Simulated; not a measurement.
The numbers below are computed, except where a source is named.
Isoelectronic series with 19 electrons, each ion in its NIST ground configuration. Level of theory: scalar-relativistic Kohn-Sham, PBEsol, spin-unpolarised, spherical densities, finite nucleus; Fermi nuclear charge, rms radius of each element as measured or else 0.836 A^(1/3) + 0.57 fm (a radial shooting solver on a logarithmic mesh with Libxc functionals). Total energies (hartree) and mean radii <r> (bohr) (* marks an orbital that is empty in some or all of the ions):

ion,configuration,E (hartree),4s*,3p,3s
K,[Ar] 4s1,-601.28378,5.025,1.435,1.270
Cr5+,[Ar] 3d1,-1043.19355,2.063,0.8946,0.8616
Cu10+,[Ar] 3d1,-1614.97790,1.389,0.6499,0.6463
Se15+,[Ar] 3d1,-2318.15571,1.058,0.5116,0.5166
Ru25+,[Ar] 3d1,-4129.44192,0.7191,0.3588,0.3671
In30+,[Ar] 3d1,-5244.53309,0.6191,0.3119,0.3198
Xe35+,[Ar] 3d1,-6505.06789,0.5427,0.2755,0.2826
Pr40+,[Ar] 3d1,-7916.4213,0.4823,0.2465,0.2526
Gd45+,[Ar] 3d1,-9484.8662,0.4331,0.2227,0.2277
Tm50+,[Ar] 3d1,-11217.9342,0.3922,0.2029,0.2068
W55+,[Ar] 3d1,-13124.3439,0.3576,0.1861,0.1888
Au60+,[Ar] 3d1,-15214.6318,0.3278,0.1716,0.1731
Po65+,[Ar] 3d1,-17501.1547,0.3018,0.1590,0.1594
Ac70+,[Ar] 3d1,-19999.0231,0.2788,0.1480,0.1471
Pu75+,[Ar] 3d1,-22725.8646,0.2583,0.1382,0.1360
Es80+,[Ar] 3d1,-25706.2887,0.2398,0.1294,0.1259
Rf85+,[Ar] 3d1,-28966.0522,0.2229,0.1215,0.1167
Mt90+,[Ar] 3d1,-32542.0003,0.2074,0.1144,0.1081

Time and hardware: 18 timed runs behind this took 0.06 to 2.5 s of wall time each (median 0.07 s), on one thread of Arm Neoverse V2. The hosts were shared, so the times are rough.
